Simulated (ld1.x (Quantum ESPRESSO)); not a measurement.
BP86 TM dataset for Rb, scalar-relativistic all-electron reference.

Rb (Z = 37), norm-conserving Troullier–Martins (Kleinman–Bylander form), made with ld1.x (Quantum ESPRESSO) 7.5 (BP86, scalar-relativistic). Core [Kr], reference 4d0.5 5s0.5 5p0. Waves: 5s (bound): rc 1.65 bohr; 4d (bound): rc 4.20 bohr; 5p (bound, empty): rc 4.20 bohr. Local part: the p channel. Core correction: Bessel-smoothed model core, default radius (core density twice the valence density).

Task: Does the generator finish with these settings?

Result: No. ld1.x (Quantum ESPRESSO) 7.5 stopped with "run_pseudo: Errors in PS-KS equation": the pseudo-atom solver did not find the valence states with the expected number of nodes, which is the usual sign of a ghost state. The 5s radius of 1.65 bohr lies inside the outermost node of the all-electron wave at 1.78 bohr. Before that it printed "Warning: n=1, l=0 expected 0 nodes, found 1".

The run behind this lasted 0.79 s of wall time on one thread (processor not recorded).
